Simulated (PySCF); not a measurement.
Species: C4H12PSi (charge -1).
Numbering: `[CH3:1][Si:2]([CH3:3])([CH3:4])[CH2:5][PH-:6]` (hydrogens: H7, H8, H9 on C1; H10, H11, H12 on C3; H13, H14, H15 on C4; H16, H17 on C5; H18 on P6)

Method: PBE0-D3(BJ)/def2-SVP geometry optimisation, gas phase in PySCF.

(1) List the bond lengths, angles and torsions at this level.

## Answers

(1) 
```tsv
bond	length (Å)
C1–Si2, Si2–C3	1.891
Si2–C4	1.919
Si2–C5	1.868
C5–P6	1.917
C1–H7 and 8 like bonds	1.103
C5–H16, C5–H17	1.107
P6–H18	1.445
```

Bonds in one row agree within 0.01 Å and their mean is given. A selection of angles:
```tsv
angle	degrees
Si2–C1–H7	112.1
Si2–C1–H9	106.9
H7–C1–H8	108.4
H7–C1–H9	109.8
C1–Si2–C3	109.2
C1–Si2–C4	106.0
C1–Si2–C5	111.9
C3–Si2–C4	106.9
C3–Si2–C5	109.8
C4–Si2–C5	112.9
Si2–C3–H11	105.6
Si2–C3–H12	112.7
Si2–C5–P6	109.7
Si2–C5–H16	107.5
Si2–C5–H17	112.5
P6–C5–H16	106.6
P6–C5–H17	114.3
H16–C5–H17	105.7
C5–P6–H18	94.6
```

Dihedral angles: C1–Si2–C5–P6 57° (synclinal). The mirror-image conformer, all signs reversed, is as good.

Of the pairs four or more bonds apart, H9···H18 is among the closest relative to their van der Waals radii: 2.44 Å, 102 % of the sum of Bondi's values. Si2 (four-coordinate silicon) is tetrahedral (angles from 106.0° to 112.9°). The 4 C–Si bonds span 1.868 Å (Si2–C5, drawn single) to 1.919 Å (Si2–C4, drawn single), a spread of 0.051 Å.

No PBE0-D3(BJ)/def2-SVP frequencies stand behind this structure, so it isn't proved a minimum. The geometry's basis has no diffuse functions, a weakness for an anion. Torsions: Si2–C5–P6–H -74°.

Time and hardware: the PBE0-D3(BJ)/def2-SVP geometry optimisation behind this (18 atoms in its input) needed 1.9 min (wall time) on one thread of Arm Neoverse V1, with a peak memory of 0.64 GiB. The host was shared with other jobs, which can slow a run.
